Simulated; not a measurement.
Polarisabilities and homonuclear dispersion coefficients (atomic units). Code: a radial shooting solver on a logarithmic mesh with Libxc functionals. Model: scalar-relativistic Kohn-Sham, PBE, spin-unpolarised, spherical densities, finite nucleus; Fermi nuclear charge, rms radius of each element as measured or else 0.836 A^(1/3) + 0.57 fm. Response by self-consistent Sternheimer equations with the Hartree and adiabatic LDA kernel, the relativistic mass of each level held fixed and spin-orbit coupling left out. For heavy and open-shell atoms this level of theory can miss by tens of per cent. "Uncoupled" leaves out the induced potential. Quadrupole and octupole values are given only where no p, d or f shell is open.

\begin{tabular}{lrrrrrrrr}
species & configuration & alpha1 (bohr^3) & alpha1, uncoupled & alpha2 (bohr^5) & alpha3 (bohr^7) & C6 & C8 & recommended alpha1 \\ \hline
Sg & [Rn] 5f14 6d4 7s2 & 67.02 & 141.5 & - & - & 858.8 & - & 40 +/- 4 \\
Ca2+ & [Ar] & 3.331 & 5.226 & 7.445 & 35.36 & 11.02 & 140.7 & - \\
C3+ & [He] 2s1 & 2.674 & 3.529 & 1.759 & 4.608 & 2.006 & 10.93 & - \\
Db+ & [Rn] 5f14 6d2 7s2 & 40.94 & 76.61 & - & - & 439.4 & - & - \\
Pd & [Kr] 4d10 & 31.46 & 50.83 & 650.0 & 6411 & 227.1 & 10330 & 26.14 +/- 0.1 \\
Hs+ & [Rn] 5f14 6d5 7s2 & 28.60 & 56.92 & - & - & 309.5 & - & - \\
Li & [He] 2s1 & 141.6 & 179.0 & 2022 & 62160 & 1133 & 102400 & 164.113 +/- 0.0005 \\
Rf+ & [Rn] 5f14 6d1 7s2 & 45.94 & 82.86 & - & - & 482.2 & - & - \\
\end{tabular}

Recommended values: Schwerdtfeger and Nagle, table of static dipole polarisabilities (2023 update), measured or computed.

Beside tabulated values, note that spin-unpolarised runs miss the spin-polarisation part of the exchange energy of open shells.

Time and hardware: 8 timed runs behind this took 0.08 to 4 s of wall time each (median 0.89 s), on one thread (processor not recorded).
